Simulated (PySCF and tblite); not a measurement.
The numbers below are computed, except where a source is named.
3 regioisomers of C6H7N:

```tsv
isomer	SMILES
A	[CH3:1][c:2]1[cH:3][cH:4][cH:5][n:6][cH:7]1
B	[CH3:1][c:2]1[cH:3][cH:4][n:5][cH:6][cH:7]1
C	[CH3:1][c:2]1[cH:3][cH:4][cH:5][cH:6][n:7]1
```

Each isomer is a Boltzmann average at 298.15 K over at most 5 conformers: GFN2-xTB geometries, energies PBE0/def2-SVP (IEF-PCM, cyclohexane) (D3(BJ) added where defined), GIAO shieldings KT3/pcSseg-1 (IEF-PCM, cyclohexane), GFN2-xTB thermal terms. Programs: PySCF with density fitting and tblite.

Q: What shifts does each isomer give (ppm)?

A: 
A: ¹H (against TMS): 8.54 (H7, 1H), 8.47 (H5, 1H), 7.52 (H3, 1H), 7.11 (H4, 1H), 2.43 (H1, 3H). ¹³C (against TMS): 143.3 (C7), 140.3 (C5), 129.8 (C3), 128.1 (C2), 117.7 (C4), 21.5 (C1).

B: ¹H (against TMS): 8.54 (H4/H6, 2H), 7.02 (H3/H7, 2H), 2.48 (H1, 3H). ¹³C (against TMS): 142.8 (C4/C6), 140.5 (C2), 118.7 (C3/C7), 24.2 (C1).

C: ¹H (against TMS): 8.51 (H6, 1H), 7.63 (H4, 1H), 7.20 (H3, 1H), 6.97 (H5, 1H), 2.67 (H1, 3H). ¹³C (against TMS): 151.3 (C2), 142.2 (C6), 129.2 (C4), 117.5 (C3), 115.2 (C5), 27.3 (C1).

Shifts are unscaled: against experiment ¹³C can be off by 15 ppm or more and ¹H by 0.8 ppm. At least one structure keeps an imaginary mode at the tight-binding level. A nearly planar conformer is counted with its mirror image, so its weight may be doubled.

Cost: the calculation behind this (14 atoms in its input) needed 2.7 min on one thread of Intel Xeon Platinum 8488C, with a peak memory of 0.86 GiB. The host was shared with other jobs.
